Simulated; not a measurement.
A set of 12 reactions (redistribution), with CCSD(T)/CBS values in kJ/mol:

| reaction | ΔE |
| --- | --- |
| `[SiH3][O][Ge][O][SiH3]` + `[SiH3]OBCl` → `[SiH3][O][Ge][Cl]` + `[SiH3]OBO[SiH3]` | -65.7 |
| `[AlH2][CH2][GeH3]` + `[OH][GeH]([F])[GeH3]` → `[OH][GeH]([GeH3])[GeH3]` + `F[CH2][AlH2]` | 161.9 |
| `[CH3][Al-]1([OH])[O]C=CC=[O+]1` + `OB(Cl)CCl` → `[CH3][Al]([OH])[CH2]Cl` + `O[B-]1(Cl)OC=CC=[O+]1` | 146.5 |
| `C=CB(C)[SiH3]` + `CSBCl` → `CSB[SiH3]` + `C=CB(C)Cl` | -35.4 |
| `[NH2][W]([NH2])(=[O])=[S]` + `CO[SiH](F)[SeH]` → `C[O][W]([NH2])(=[O])=[S]` + `N[SiH](F)[SeH]` | 5.4 |
| `[NH2][SnH]([OH])[F]` + `BC[SiH2][NH][AlH2]` → `[BH2][SnH]([OH])[F]` + `NC[SiH2][NH][AlH2]` | 134.4 |
| `O=C=[N][Hf]([F])([F])[F]` + `Cl[SiH2]Br` → `[F][Hf]([F])([F])[Br]` + `O=C=N[SiH2]Cl` | -25.9 |
| `N[Si]1([AlH2])CO1` + `C[Si]([SiH3])(Cl)Cl` → `N[Si]1(Cl)CO1` + `C[Si]([AlH2])([SiH3])Cl` | 1.6 |
| `[CH2]1[CH2][AlH]1` + `[SiH3][AlH][S][SiH3]` → `[SiH3][AlH][Al]1[CH2][CH2]1` + `[SiH3]S` | 95.6 |
| `C[Si](O)(F)Cl` + `[CH3][Y]([OH])[OH]` → `O[Si](O)(F)Cl` + `[CH3][Y]([CH3])[OH]` | 107.3 |
| `C[Si](F)(S)Cl` + `C[O][Ga]([Cl])[Cl]` → `F[Si](S)(Cl)Cl` + `C[O][Ga]([CH3])[Cl]` | 27.1 |
| `C[Si](O)(F)Cl` + `C=C[SiH](Cl)C=C` → `C=C[Si](C)(O)F` + `C=C[SiH](Cl)Cl` | 10.5 |

Computed with an electronic-structure code on PBE0-D4/def2-TZVP structures; ΔE is electronic, products minus reactants. CCSD(T)/CBS is the MP2 limit (def2-TZVPP, def2-QZVPP) plus CCSD(T) − MP2 in def2-TZVPP, frozen cores. This one scheme is used for every species. DFT in def2-TZVPP. B3LYP here is the variant with VWN-RPA as its local correlation; programs differ in this. Elements past krypton have def2 core potentials. For Br, Ga, Ge, Hf, Se, Sn, W, Y outer-core shells are correlated without core-valence functions, which leaves a few kJ/mol of doubt a bond. Scalar relativity is left out up to krypton. One conformer a species, not always the lowest. Close contacts that the SMILES don't draw, and that count in the energies: Cl···Al 2.60 Å in `[CH3][Al]([OH])[CH2]Cl`.

Task: Give the mean, mean absolute and largest difference (level minus CCSD(T)/CBS, kJ/mol) for: PBE-D4, r2SCAN-D4, B3LYP-D4, ωB97X-V, ωB97M-V, B2PLYP, r2SCAN, PBE0, MP2/def2-TZVPP, SCS-MP2/def2-TZVPP, CCSD(T)/def2-TZVPP, MP2/def2-QZVPP, SCS-MP2/def2-QZVPP, CCSD/CBS(def2). (Estimate.)

Result: Computed: 
```json
{"level": "PBE-D4", "mean": "-4.6", "mean absolute": "6.8", "largest": "-23.6"}
{"level": "r2SCAN-D4", "mean": "-1.8", "mean absolute": "3.2", "largest": "-10.8"}
{"level": "B3LYP-D4", "mean": "-1.9", "mean absolute": "4.3", "largest": "-15.2"}
{"level": "ωB97X-V", "mean": "-0.2", "mean absolute": "2.8", "largest": "-6.6"}
{"level": "ωB97M-V", "mean": "-0.1", "mean absolute": "2.7", "largest": "11.1"}
{"level": "B2PLYP", "mean": "-0.5", "mean absolute": "2.9", "largest": "-5.6"}
{"level": "r2SCAN", "mean": "-2.0", "mean absolute": "3.3", "largest": "-12.4"}
{"level": "PBE0", "mean": "-4.0", "mean absolute": "5.1", "largest": "-18.3"}
{"level": "MP2/def2-TZVPP", "mean": "2.8", "mean absolute": "3.9", "largest": "13.2"}
{"level": "SCS-MP2/def2-TZVPP", "mean": "2.2", "mean absolute": "2.9", "largest": "9.4"}
{"level": "CCSD(T)/def2-TZVPP", "mean": "-0.4", "mean absolute": "2.2", "largest": "-6.3"}
{"level": "MP2/def2-QZVPP", "mean": "3.2", "mean absolute": "4.0", "largest": "13.3"}
{"level": "SCS-MP2/def2-QZVPP", "mean": "2.7", "mean absolute": "3.2", "largest": "10.3"}
{"level": "CCSD/CBS(def2)", "mean": "0.2", "mean absolute": "1.5", "largest": "4.8"}
```

The largest T1 diagnostic in the set is 0.022, for `[NH2][W]([NH2])(=[O])=[S]` (customary mark 0.02).

CCSD(T)/CBS is a level of theory with its own doubt, and the functionals carry their triple-zeta basis error, so these figures describe this set and don't rank the functionals.

Wall times of runs on species here (5 to 15 atoms): PBE-D4/def2-TZVPP single point (47 runs), 0.9 to 15 s each on 2 to 8 threads, plus one NVIDIA H100 GPU for 5 of the runs; r2SCAN-D4/def2-TZVPP single point (47 runs), 1.5 to 22 s each on 2 to 8 threads, plus one NVIDIA H100 GPU for 5 of the runs; wB97X-V/def2-TZVPP single point (47 runs), 2 to 42 s each on 2 to 8 threads, plus one NVIDIA H100 GPU for 5 of the runs; CCSD(T)/def2-QZVPP single point (4 runs), 11 to 27 s each on one NVIDIA H100 GPU, with 2 threads; PBE0-D4/def2-TZVP relaxation (47 runs), 7.5 s to 5.1 min each on 2 to 8 threads, plus one NVIDIA H100 GPU for 7 of the runs; PBE0-D4/def2-TZVP vibrational analysis (35 runs), 28 s to 4.4 min each on 2 to 8 threads, plus one NVIDIA H100 GPU for 3 of the runs. They ran on various AMD EPYC, Arm Neoverse and Intel Xeon processors (where recorded). Some hosts and some GPUs were shared, and the program was a development build.
